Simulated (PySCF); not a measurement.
## Computed structure and properties of ThO2(CO)4

System: ThO2(CO)4 (singlet); start: displaced along the imaginary mode (Cs). Method: PySCF 2.14.0, RKS PBE0, Th Stuttgart RSC 1997 with ECP60, O def2-SVP, C def2-SVP; non-relativistic Hamiltonian with scalar-relativistic core potentials where named; density fitting; no spin-orbit coupling.

Input of the relaxation:

```python
mol = gto.M(atom='''
Th     0.01308    -0.02518    -0.00000
O     -0.11520     0.22188     1.91665
O     -0.11520     0.22188    -1.91665
C      2.92546    -0.02731     0.00000
O      4.05056     0.00257     0.00000
C      0.01418     2.90718     0.00000
O     -0.00133     4.03195     0.00000
C     -2.91297    -0.02731    -0.00000
O     -4.03784     0.00257    -0.00000
C      0.01418    -2.93125    -0.00000
O     -0.00133    -4.05645    -0.00000''',
    basis={'Th': 'Stuttgart RSC 1997', 'O': 'def2-SVP', 'C': 'def2-SVP'},
    ecp={'Th': 'Stuttgart RSC 1997'},
    charge=0, spin=0)
mf = dft.RKS(mol, xc='PBE0')
mf.grids.atom_grid = (50, 194)  # f atoms: unpruned, at least (60, 302)
mf = mf.density_fit()  # fitting sets: Th AutoAux, O def2-universal-JKFIT, C def2-universal-JKFIT
mf.conv_tol = 1e-08; mf.max_cycle = 55
mf.kernel(dm0)  # dm0: converged density of the start geometry
# quasi-Newton relaxation in Cartesian coordinates to a largest gradient under 0.00045 Eh/bohr, steps kept in the point group
```

Run from Python with OMP_NUM_THREADS=4; the lines above give its settings. Where DIIS fails, smearing, a level shift and second-order steps follow.
It took 21 min on 4 threads of Arm Neoverse N1 (shared host), from the converged density of the start.

Course of the relaxation:

```json
{"step": "0", "energy above end (eV)": "0.2217", "largest force component within the symmetry (eV/Å)": "0.611"}
{"step": "1", "energy above end (eV)": "0.2068", "largest force component within the symmetry (eV/Å)": "0.136"}
{"step": "2", "energy above end (eV)": "0.2010", "largest force component within the symmetry (eV/Å)": "0.226"}
{"step": "3", "energy above end (eV)": "0.1883", "largest force component within the symmetry (eV/Å)": "0.371"}
{"step": "4", "energy above end (eV)": "0.1139", "largest force component within the symmetry (eV/Å)": "0.466"}
{"step": "5", "energy above end (eV)": "0.1001", "largest force component within the symmetry (eV/Å)": "0.465"}
{"step": "6", "energy above end (eV)": "0.0958", "largest force component within the symmetry (eV/Å)": "0.433"}
{"step": "7", "energy above end (eV)": "0.0854", "largest force component within the symmetry (eV/Å)": "0.542"}
{"step": "37", "energy above end (eV)": "-0.0004", "largest force component within the symmetry (eV/Å)": "0.037"}
{"step": "38", "energy above end (eV)": "-0.0002", "largest force component within the symmetry (eV/Å)": "0.053"}
{"step": "39", "energy above end (eV)": "-0.0001", "largest force component within the symmetry (eV/Å)": "0.039"}
{"step": "40", "energy above end (eV)": "0.0000", "largest force component within the symmetry (eV/Å)": "0.047"}
{"step": "41", "energy above end (eV)": "0.0000", "largest force component within the symmetry (eV/Å)": "0.039"}
{"step": "42", "energy above end (eV)": "0.0000", "largest force component within the symmetry (eV/Å)": "0.014"}
```
(The steps between are left out.)

Relaxed geometry (Cs, nearly C2v):

```xyz
11

Th    0.1254   -0.0998    0.0000
O    -0.5439    0.5648    1.6797
O    -0.5439    0.5648   -1.6797
C     3.0975    0.3795    0.0000
O     4.1842    0.6687    0.0000
C     0.6362    2.6979    0.0000
O     0.4113    3.8015    0.0000
C    -2.6696   -0.6315    0.0000
O    -3.7767   -0.4242    0.0000
C    -0.3819   -3.0620    0.0000
O    -0.7049   -4.1391    0.0000
```

| contact | Å |
| --- | --- |
| Th1–O2 (O) | 1.926 |
| Th1–O3 (O) | 1.926 |
| Th1–C4 (CO) | 3.010 |
| Th1–C6 (CO) | 2.844 |
| Th1–C8 (CO) | 2.845 |
| Th1–C10 (CO) | 3.005 |

On the finer grid (75, 302):

| Item | Value |
| --- | --- |
| HOMO | -6.04 eV |
| LUMO | -2.58 eV |
| Dipole about the centre of mass | 6.71 D |
| Set of Mulliken populations of Th1 outside the core potential | s 4.14, p 12.18, d 11.94, f 1.11 |
| D3(BJ) dispersion energy (not in the energies) | -0.291 eV |

```tsv
atom	Mulliken (e)	Löwdin (e)	spin (e)
Th1	0.63	-1.58	0.00
O2	-0.50	-0.01	0.00
O3	-0.50	-0.01	0.00
C4	0.06	0.25	0.00
O5	0.02	0.13	0.00
C6	0.13	0.31	0.00
O7	-0.01	0.12	0.00
C8	0.13	0.31	0.00
O9	-0.01	0.12	0.00
C10	0.06	0.25	0.00
O11	0.02	0.13	0.00
```

No frequency check is given for this geometry.

Rigid scan of O along the line from its metal:

(distance to O2 (Å), energy (eV)): (1.63, 2.230), (1.73, 0.850), (1.83, 0.185), (1.93, 0.000), (2.03, 0.135), (2.13, 0.477), (2.33, 1.489), (2.63, 3.234), (3.03, 5.278), (3.53, 6.993)

Taking off one CO (charge 0, singlet; the rest: singlet) in vacuum, both parts rigid, costs 0.31 eV; the small basis without counterpoise inflates it.

Rigid scan of CO along the line from its metal:

| distance to C4 (Å) | energy (eV) |
| --- | --- |
| 2.71 | 0.088 |
| 2.81 | 0.033 |
| 2.91 | 0.007 |
| 3.01 | 0.000 |
| 3.11 | 0.005 |
| 3.21 | 0.018 |
| 3.41 | 0.055 |
| 3.71 | 0.114 |
| 4.11 | 0.176 |
| 4.61 | 0.225 |

One start shape was tried, so this needn't be the lowest isomer.
